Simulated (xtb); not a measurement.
xtb input (GFN2-xTB):

```bash
xtb mol.xyz --gfn 2 --ohess tight --chrg -1 --uhf 0
```
mol.xyz:
```
7

Si    -1.71800124     0.30051664     0.21044998
Si     0.49693662     0.77229984    -0.60949960
Cl     1.42452219    -1.09293527     0.14148602
H     -2.64885724     1.51429130     0.14938471
H     -1.89958030    -0.07748771     1.63582573
H     -2.48905954    -0.70070544    -0.51493727
H      0.73277321     1.66228378     0.66167285
```

Output:

```
           -------------------------------------------------
          |                Calculation Setup                |
           -------------------------------------------------

           -------------------------------------------------
          |                 G F N 2 - x T B                 |
           -------------------------------------------------

        Reference                      10.1021/acs.jctc.8b01176
      * Hamiltonian:
        H0-scaling (s, p, d)           1.850000    2.230000    2.230000
        zeta-weighting                 0.500000
      * Dispersion:
        s8                             2.700000
        a1                             0.520000
        a2                             5.000000
        s9                             5.000000
      * Repulsion:
        kExp                           1.500000    1.000000
        rExp                           1.000000
      * Coulomb:
        alpha                          2.000000
        third order                    shell-resolved
        anisotropic                    true
        a3                             3.000000
        a5                             4.000000
        cn-shift                       1.200000
        cn-exp                         4.000000
        max-rad                        5.000000

          ...................................................
          :                      SETUP                      :
          :.................................................:
          :  # basis functions                  34          :
          :  # atomic orbitals                  31          :
          :  # shells                           13          :
          :  # electrons                        20          :
          :  max. iterations                   250          :
          :  Hamiltonian                  GFN2-xTB          :
          :  restarted?                      false          :
          :  GBSA solvation                  false          :
          :  PC potential                    false          :
          :  electronic temp.          300.0000000     K    :
          :  accuracy                    1.0000000          :
          :  -> integral cutoff          0.2500000E+02      :
          :  -> integral neglect         0.1000000E-07      :
          :  -> SCF convergence          0.1000000E-05 Eh   :
          :  -> wf. convergence          0.1000000E-03 e    :
          :  Broyden damping             0.4000000          :
          :  net charge                         -1          :
          :  unpaired electrons                  0          :
          ...................................................

 iter      E             dE          RMSdq      gap      omega  full diag
   1    -10.1856538 -0.101857E+02  0.123E+01    2.80       0.0  T
   2    -10.2581094 -0.724556E-01  0.856E+00    2.67       1.0  T
   3    -10.2596398 -0.153033E-02  0.399E+00    3.02       1.0  T
   4    -10.2722472 -0.126074E-01  0.165E+00    3.05       1.0  T
   5    -10.2734738 -0.122659E-02  0.498E-01    3.14       1.0  T
   6    -10.2735939 -0.120108E-03  0.155E-01    3.13       1.0  T
[...]
   center of mass at/Å    :        0.0958008       0.1082254      -0.1883281
  moments of inertia/u·Å² :        0.4677458E+02   0.2259484E+03   0.2636808E+03
rotational constants/cm⁻¹ :        0.3604016E+00   0.7460832E-01   0.6393196E-01

 * 5 selected distances

     #   Z          #   Z                                           value/Å
     1  14 Si       2  14 Si                                      2.2467544 (max)
     1  14 Si       4   1 H                                       1.4968216
     1  14 Si       5   1 H                                       1.4928971
     1  14 Si       6   1 H                                       1.4864384 (min)
     2  14 Si       7   1 H                                       1.5072802

 * 2 distinct bonds (by element types)

   Z      Z             #   av. dist./Å        max./Å        min./Å
   1 H   14 Si          4     1.4958593     1.5072802     1.4864384
  14 Si  14 Si          1     2.2467544     2.2467544     2.2467544

           -------------------------------------------------
          |               Frequency Printout                |
           -------------------------------------------------
 projected vibrational frequencies (cm⁻¹)
eigval :       -0.00    -0.00    -0.00     0.00     0.00     0.00
Molecule has no symmetry elements
It seems to be the C1 point group
eigval :      106.97   141.82   250.73   398.59   444.62   572.34
eigval :      601.79   668.37   869.01   890.10   934.22  1809.41
eigval :     1891.61  1939.28  2009.38
 reduced masses (amu)
   1: 22.47   2: 25.28   3: 32.56   4: 31.13   5: 28.72   6: 29.44   7: 23.41   8:  7.36
   9: 30.31  10:  3.28  11:  6.70  12: 24.72  13:  4.57  14:  2.80  15:  2.22  16:  3.06
  17:  1.67  18:  1.88  19:  1.88  20:  1.92  21:  1.59
 IR intensities (km·mol⁻¹)
   1:  0.45   2:  3.40   3:  9.17   4:  4.03   5:  6.20   6:  7.66   7:  2.13   8:  2.70
   9: 81.69  10: 39.84  11: 10.33  12: 17.00  13: 70.40  14:163.03  15:362.34  16:728.26
  17:126.55  18:541.91  19:675.96  20:698.17  21:370.80
 Raman intensities (Ä⁴*amu⁻¹)
   1:  0.00   2:  0.00   3:  0.00   4:  0.00   5:  0.00   6:  0.00   7:  0.00   8:  0.00
   9:  0.00  10:  0.00  11:  0.00  12:  0.00  13:  0.00  14:  0.00  15:  0.00  16:  0.00
  17:  0.00  18:  0.00  19:  0.00  20:  0.00  21:  0.00
 output can be read by thermo (or use thermo option).
 writing <g98.out> molden fake output.
 recommended (thermochemical) frequency scaling factor: 1.0
           -------------------------------------------------
          |             Thermodynamic Functions             |
           -------------------------------------------------

c1  symmetry found (for desy threshold:  0.10E+00) used in thermo

          ...................................................
          :                      SETUP                      :
          :.................................................:
          :  # frequencies                          15      :
          :  # imaginary freq.                       0      :
          :  linear?                             false      :
          :  only rotor calc.                    false      :
          :  symmetry                               c1      :
          :  rotational number                       1      :
          :  scaling factor                  1.0000000      :
          :  rotor cutoff                   50.0000000 cm⁻¹ :
          :  imag. cutoff                  -20.0000000 cm⁻¹ :
          :.................................................:

    mode    ω/cm⁻¹     T·S(HO)/kcal·mol⁻¹    T·S(FR)/kcal·mol⁻¹   T·S(vib)
   ------------------------------------------------------------------------
       1    106.97    -0.99082 ( 95.44%)    -0.83100 (  4.56%)    -0.98354
       2    141.82    -0.82860 ( 98.48%)    -0.74751 (  1.52%)    -0.82737
       3    250.73    -0.51444 ( 99.84%)    -0.57879 (  0.16%)    -0.51454
   ------------------------------------------------------------------------

   temp. (K)  partition function   enthalpy   heat capacity  entropy
                                   cal/mol     cal/K/mol   cal/K/mol   J/K/mol
 298.15  VIB   11.6                 1927.906     12.996     11.306
         ROT  0.128E+06              888.752      2.981     26.343
         INT  0.148E+07             2816.659     15.977     37.649
         TR   0.905E+27             1481.254      4.968     39.568
         TOT                        4297.9126    20.9447    77.2168   323.0750

       T/K    H(0)-H(T)+PV         H(T)/Eh          T*S/Eh         G(T)/Eh
   ------------------------------------------------------------------------
    298.15    0.684916E-02    0.376687E-01    0.366882E-01    0.980564E-03
   ------------------------------------------------------------------------

         :::::::::::::::::::::::::::::::::::::::::::::::::::::
         ::                  THERMODYNAMIC                  ::
         :::::::::::::::::::::::::::::::::::::::::::::::::::::
         :: total free energy         -10.253002000433 Eh   ::
         ::.................................................::
         :: total energy              -10.253982564641 Eh   ::
         :: zero point energy           0.030819587592 Eh   ::
         :: G(RRHO) w/o ZPVE           -0.029839023384 Eh   ::
         :: G(RRHO) contrib.            0.000980564209 Eh   ::
         :::::::::::::::::::::::::::::::::::::::::::::::::::::

optimized geometry written to: xtbopt.xyz
Note: The following floating-point exceptions are signalling: IEEE_UNDERFLOW_FLAG IEEE_DENORMAL
normal termination of xtb

           -------------------------------------------------
          | TOTAL ENERGY              -10.253982564641 Eh   |
          | TOTAL ENTHALPY            -10.216313817374 Eh   |
          | TOTAL FREE ENERGY         -10.253002000433 Eh   |
          | GRADIENT NORM               0.000198914850 Eh/α |
          | HOMO-LUMO GAP               3.060576651634 eV   |
           -------------------------------------------------

------------------------------------------------------------------------
------------------------------------------------------------------------
 total:
 SCF:
 ANC optimizer:
 analytical hessian:
```

It need not be the lowest isomer of its formula. Whether it binds its extra electron was not tested at this geometry.
